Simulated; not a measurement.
Program: an electronic-structure code.

The input (input.yaml):

```yaml
crystal:
  periodic: [false, false, false]
  atoms:
    - { symbol: "N", position_ang: [-0.6325, 1.3905, 1.3982] }
    - { symbol: C, position_ang: [-0.1377, 0.6216, 0.5432] }
    - { symbol: O, position_ang: [0.6995, -0.5065, 0.6866] }
    - { symbol: C, position_ang: [0.5261, -1.0485, -0.5803] }
    - { symbol: Te, position_ang: [-0.1703, 0.5486, -1.62] }
    - { symbol: H, position_ang: [-1.2786, 2.2363, 1.0452] }
    - { symbol: H, position_ang: [1.3989, -1.4912, -1.0162] }
    - { symbol: H, position_ang: [-0.3133, -1.8079, -0.5125] }
basis:
  gaussian: { orbitals: def2-SVP }
hamiltonian:
  xc: pbe0
  dispersion: d4
neb:
  order_check: false
  images: 9
  f_tol: 0.05
  max_iterations: 8
  initial_path: idpp
  final_atoms:
    - { symbol: H, position_ang: [1.73271, 0.41743, -1.32968] }
    - { symbol: H, position_ang: [0.6737, -0.91431, -1.95468] }
    - { symbol: H, position_ang: [-1.2786, 2.2363, 1.0452] }
    - { symbol: Te, position_ang: [1.08814, -1.15965, 0.64451] }
    - { symbol: C, position_ang: [0.82347, -0.23344, -1.1412] }
    - { symbol: O, position_ang: [-0.24297, 0.61231, -0.86496] }
    - { symbol: C, position_ang: [-0.1377, 0.6216, 0.5432] }
    - { symbol: "N", position_ang: [-0.6325, 1.3905, 1.3982] }
```

Command:

```bash
$ dft run input.yaml --threads 2 --pin off --max-ram 3072MiB --backend cpu --events-out ev --progress --plain --runs-dir out
```

Problem. Does this input run?

Solution. The program refused the input.

```
Error: 8 input errors — fix all and re-run
  1. invalid value for `neb.final_atoms`: atom 0 is H but atom 0 of crystal.atoms is N — the final endpoint must list the same atoms in the same order
  2. invalid value for `neb.final_atoms`: atom 1 is H but atom 1 of crystal.atoms is C — the final endpoint must list the same atoms in the same order
  3. invalid value for `neb.final_atoms`: atom 2 is H but atom 2 of crystal.atoms is O — the final endpoint must list the same atoms in the same order
  4. invalid value for `neb.final_atoms`: atom 3 is Te but atom 3 of crystal.atoms is C — the final endpoint must list the same atoms in the same order
  5. invalid value for `neb.final_atoms`: atom 4 is C but atom 4 of crystal.atoms is Te — the final endpoint must list the same atoms in the same order
  6. invalid value for `neb.final_atoms`: atom 5 is O but atom 5 of crystal.atoms is H — the final endpoint must list the same atoms in the same order
  7. invalid value for `neb.final_atoms`: atom 6 is C but atom 6 of crystal.atoms is H — the final endpoint must list the same atoms in the same order
  8. invalid value for `neb.final_atoms`: atom 7 is N but atom 7 of crystal.atoms is H — the final endpoint must list the same atoms in the same order
```

Run time: the PBE0-D4/def2-SVP path search behind this (8 atoms in its input) lasted 0.02 s of wall time on 2 threads of Intel Xeon Platinum 8488C (Sapphire Rapids). The host was shared, and the program was a development build.
